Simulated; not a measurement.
# Abstraction of H: C4H8 + C2HF2Si → C4H7 + C2H2F2Si

Gas-phase species: C4H8 (cyclobutane) `C1CCC1`, singlet; C2HF2Si `C#C[Si](F)F`, doublet; C4H7 (cyclobutyl radical) `[CH]1CCC1`, doublet; C2H2F2Si `C#C[SiH](F)F`, singlet. A radical takes H: the energy is the difference in strength between the C–H bond broken and the Si–H bond made.

Shapes, held fixed at every level: PBE0-D4/def2-TZVP. Programs: an electronic-structure code. The zero-point and thermal change to 298 K, harmonic and unscaled (PBE0-D4/def2-TZVP), is -14.3 kJ/mol.

```tsv
level	kind	ΔH(298 K) (kJ/mol)	less CCSD(T)/CBS estimate
HF/def2-SVP	Hartree–Fock	-21.5	-25.1
PBE-D4/def2-TZVPP	GGA	+15.3	+11.7
PBE0-D4/def2-TZVPP	global hybrid	+8.6	+5.0
r2SCAN0-D4/def2-TZVPP	global hybrid	-0.6	-4.2
wB97M-V/def2-TZVPP	range-separated hybrid	-0.2	-3.8
wB97X-V/def2-TZVPP	range-separated hybrid	+1.3	-2.3
CCSD/def2-SVP	coupled cluster or CI	+2.9	-0.7
CCSD(T)/CBS estimate	coupled cluster or CI	+3.6	0.0
```

The highest level, CCSD(T)/CBS estimate, gives ΔH(298 K) = +3.6 kJ/mol; the levels span -21.5 to +15.3. That is about zero within the method's error. They disagree on the sign: 5 of 8 are positive. The column of differences is taken from that level and isn't an error. No measured value is set beside it here. Open shells run unrestricted. The CBS estimate extrapolates MP2 from def2-TZVPP and def2-QZVPP and adds CCSD(T) − MP2 in the triple-zeta set, cores frozen.

Cost: 35 of the runs behind this (inputs of 6 to 12 atoms) needed 1.8 s to 2.4 min of wall time each (median 7.5 s), on 2 to 4 threads of Arm Neoverse V1 (where recorded). Among them: PBE-D4/def2-TZVPP single point (4 runs), 2 to 3.1 s each; PBE0-D4/def2-TZVP vibrational analysis (4 runs), 40 s to 2.1 min each. The times give a sense of scale, and aren't a controlled comparison. Some hosts were shared with other jobs. The program was a development build.
